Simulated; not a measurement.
Input:

Input:
```yaml
crystal:
  periodic: [false, false, false]
  atoms:
    - {symbol: Li, position_ang: [-0.00000000, -0.00000000, -2.02545249]}
    - {symbol: Cl, position_ang: [0.00000000, 0.00000000, 0.35743279]}
basis:
  gaussian:
    orbitals: def2-SVP
total_charge: 1
magnetization: {spin_polarized: true, initial_magnetization: 1}
correlation: {method: ccsd_t, electrons: outside_noble_gas}
```

### Question
Which total energy does the run end on?

### Answer
-466.69994 Eh (CCSD(T)/def2-SVP). The basis has 27 functions.
